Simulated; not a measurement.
**What each rung costs, and what it gives**

Saddle point of CH9BOSi, singlet (CH₅BO ([BH2][O][CH3]) + SiH₄ → BSiH₅ ([BH2][SiH3]) + CH₄O ([CH3][OH]) (still joined by a long B–O bond); bonds formed: B1–Si7, O2–H6; bonds broken: H6–Si7; bonds weakened to dative contacts: B1–O2), PBE0-D4/def2-TZVP structure:

B1  (-0.778, -0.118, 0.613)
O2  (0.524, 0.644, 1.027)
C3  (0.792, 1.814, 0.274)
H4  (-1.240, -0.717, 1.542)
H5  (-1.504, 0.521, -0.099)
H6  (0.554, -0.356, 0.299)
Si7  (-0.222, -1.732, -0.737)
H8  (1.746, 2.223, 0.609)
H9  (-0.005, 2.545, 0.435)
H10  (0.849, 1.593, -0.798)
H11  (0.653, -2.826, -0.232)
H12  (-1.617, -2.236, -0.833)
H13  (0.250, -1.355, -2.099)
(Å)

Barriers are electronic and count from the start structure reached by relaxing down the imaginary mode.

Program: an electronic-structure code. Basis: as named in each row. Cores are frozen in the correlated methods. B3LYP uses VWN-RPA correlation. Extrapolation: Hartree–Fock as exp(−7.88 √X), correlation as X^−2.97.

Times are rough, for one single point on 4 threads of a shared host (Arm Neoverse V1).

The estimate by CCSD(T) at an estimated basis limit (MP2 extrapolated from triple and quadruple zeta, plus CCSD(T) − MP2 in triple zeta) is 48.55 kcal/mol.

```csv
method,basis,time (s),barrier (kcal/mol),method less estimate
HF,STO-3G,under 1,77.11,28.56
PBE-D4,STO-3G,under 1,41.49,-7.06
SPW92,def2-SVP,under 1,28.72,-19.83
B3LYP-D4,6-31G,under 1,51.46,2.91
PBE-D4,def2-SVP,under 1,37.38,-11.17
PBE0-D4,def2-SVP,under 1,41.77,-6.78
SPW92,def2-TZVPP,1,29.02,-19.53
PBE-D4,def2-TZVPP,2,37.30,-11.25
BLYP-D4,def2-TZVPP,2,46.58,-1.97
B3LYP-D4,def2-TZVPP,2,49.26,0.71
BHLYP-D4,def2-TZVPP,2,55.01,6.46
PBE0-D4,def2-TZVPP,3,41.54,-7.01
CAM-B3LYP-D4,def2-TZVPP,3,50.38,1.83
r2SCAN-D4,def2-TZVPP,4,41.71,-6.84
wB97M-V,def2-SVP,4,47.74,-0.81
CCSD(T),def2-SVP,4,52.74,4.19
r2SCAN0-D4,def2-TZVPP,4,44.62,-3.93
PBE-QIDH,def2-TZVPP,5,45.31,-3.24
RPA on PBE,def2-TZVPP,5,49.68,1.13
B2PLYP,def2-TZVPP,6,50.14,1.58
wB97X-V,def2-TZVPP,8,47.98,-0.57
wB97M-V,def2-TZVPP,8,48.12,-0.43
B97M-V,def2-TZVPP,9,45.87,-2.68
MP2,def2-QZVPP,23,46.83,-1.72
CCSD(T),def2-TZVPP,120,48.96,0.41
```

All methods are single points on the PBE0-D4 structures.

No T1 diagnostic of these runs exceeds 0.014.

Labels in which every atom is bracketed show which atoms are joined, not bond orders.
